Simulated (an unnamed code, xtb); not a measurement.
Relative energy of two isomers of C5H3F3

Structure a is `C#C/C=C/C(F)(F)F`, a singlet and structure b is `C#CC(=C)C(F)(F)F`, a singlet. Both are isolated molecules in the gas phase, relaxed with PBE0-D3(BJ)/def2-SVP.

Problem. Estimate E(b) − E(a) at the level CCSD(T)/def2-SVP + ΔMP2/def2-TZVPP.

Solution. Not settled: CCSD(T)/def2-SVP + ΔMP2/def2-TZVPP gives E(b) − E(a) = +0.046 eV, but this leans on the basis-set step: CCSD(T) alone gives +0.029 eV.

The same difference at several levels:

```csv
level,geometry,E(b) − E(a) (eV),departure from the last row (eV),"job, with rough time for the two"
GFN2-xTB,GFN2-xTB,+0.074,+0.028,optimisation
HF/STO-3G,GFN2-xTB,+0.013,−0.032,"single point, 1.1 s"
r2SCAN-D4/def2-SVP,GFN2-xTB,+0.066,+0.020,"single point, 6.8 s"
PBE0-D3(BJ)/def2-SVP,PBE0-D3(BJ)/def2-SVP,+0.066,+0.020,"optimisation, 72 s"
HF/def2-SVP,PBE0-D3(BJ)/def2-SVP,+0.064,+0.018,part of the CCSD(T) run
MP2/def2-SVP,PBE0-D3(BJ)/def2-SVP,+0.033,−0.013,part of the CCSD(T) run
CCSD(T)/def2-SVP,PBE0-D3(BJ)/def2-SVP,+0.029,−0.017,single point
CCSD(T)/def2-SVP + ΔMP2/def2-TZVPP,PBE0-D3(BJ)/def2-SVP,+0.046,,"single point, 2.8 min"
```

As drawn, both hold the same kinds of bond in the same numbers.

HF/STO-3G finds them nearly level. The largest departure from CCSD(T)/def2-SVP + ΔMP2/def2-TZVPP is that of HF/STO-3G, 0.032 eV. The last row adds to CCSD(T) the change of the MP2 difference between the two basis sets, here +0.017 eV.

With thermal terms from frequencies at re-optimised GFN2-xTB minima (ideal gas, soft modes damped towards free rotors, one conformer each, 298.15 K, 1 atm): the zero-point term adds +0.002 eV; ΔH is +0.045 and ΔG +0.064 eV.

The correlated steps freeze 8 core orbitals. Programs: unnamed code, xtb 6.7.1; the last row on 2 threads of AMD EPYC 7R43 64-Core Processor (Zen 3) on a shared host.
